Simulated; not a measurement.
Ra41+, configuration [Kr] 4d10 4f1 (the NIST ground configuration). Method: scalar-relativistic Kohn-Sham, PBE, spin-polarised, spherical densities, finite nucleus; open shells are filled with parallel spins first (spin-orbit coupling, left out, can overturn this in heavy ions); Fermi nuclear charge, rms radius 5.7211 fm; computed with a radial shooting solver on a logarithmic mesh with Libxc functionals.

Normalised radial functions P(r) = r R(r), r in bohr:

```
   r/bohr * 4s down, o 4p up, + 4f up (the largest magnitude, 2.1, reaches the edge; | marks zero, & curves that meet)
0.0005693                             & *
0.0006419                             &  *
0.0007237                             &  *
 0.000816                             &  *
  0.00092                             &  *
 0.001037                             &   *
  0.00117                             &   *
 0.001319                             &   *
 0.001487                             &    *
 0.001676                             &    *
  0.00189                             &    *
 0.002131                             &     *
 0.002403                             +o    *
 0.002709                             +o    *
 0.003055                             +o     *
 0.003444                             +o     *
 0.003883                             +o     *
 0.004378                             +o     *
 0.004936                             + o     *
 0.005566                             + o     *
 0.006275                             + o     *
 0.007075                             +  o   *
 0.007978                             +  o   *
 0.008995                             +   o *
  0.01014                             +    o*
  0.01143                             +    &
  0.01289                             +  *  o
  0.01454                             + *    o
  0.01639                             &       o
  0.01848                           * +        o
  0.02083                         *   +         o
  0.02349                       *     +         o
   0.0267                     *       +          o
   0.0301                   *         +          o
  0.03394                  *          +          o
  0.03827                 *           +          o
  0.04315                  *          |+       o
  0.04865                   *         |+     o
  0.05485                      *      |+  o
  0.06185                         *   |o+
  0.06973                          o  |* +
  0.07862                      o      |   +*
  0.08864                  o          |    +    *
  0.09995               o             |      +      *
   0.1127             o               |        +      *
   0.1271             o               |          +    *
   0.1433                o            |            *+
   0.1615                    o        |       *        +
   0.1821                           o *                  +
   0.2053                     *       |     o               +
   0.2315            *                |             o         +
    0.261      *                      |                   o   +
   0.2943  *                          |                       +o
   0.3318  *                          |                      +  o
   0.3741     *                       |                    +   o
   0.4218         *                   |                +   o
   0.4756               *             |             + o
   0.5363                    *        |         +o
   0.6046                        *    |      &
   0.6817                          *  |   &
   0.7686                            *| &
   0.8667                             *&
   0.9771                             &
    1.102                             &
```

4s down: eigenvalue -2731.3 eV, 3 radial nodes at r = 0.0167, 0.0687, 0.183 bohr, <r> = 0.325 bohr, 90 % of the charge inside 0.461 bohr. 4p up: eigenvalue -2433.6 eV, 2 radial nodes at r = 0.0639, 0.188 bohr, <r> = 0.341 bohr, 90 % of the charge inside 0.488 bohr. 4f up: eigenvalue -1832.3 eV, 0 radial nodes, <r> = 0.319 bohr, 90 % of the charge inside 0.477 bohr.

Time and hardware: the run behind this took 0.21 s of wall time on one thread (processor not recorded).
